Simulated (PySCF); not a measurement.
## H₅N₂Si, SMILES `N[SiH]N` (charge 0, multiplicity 2)

These are TPSSh-D3(BJ)/def2-TZVP // CAM-B3LYP-D3(BJ)/def2-TZVP in PySCF values and carry that method's errors.

```yaml
highest_occupied_spin_orbital: -4.42 eV
dipole_moment: 1.33 D
total_energy: -402.0950 Ha
cost: very roughly 8 core-minutes
```

```xyz
8

N     -1.3360    -0.3230    -0.4352
Si    -0.0609     0.7832    -0.1601
N      1.3364    -0.1571     0.1735
H     -1.4227    -1.1903     0.0699
H     -2.1411    -0.1062    -0.9946
H     -0.1882     1.6631     1.0444
H      1.6607    -0.8574    -0.4732
H      2.0867     0.2170     0.7310
```
Charge 0, spin multiplicity 2.
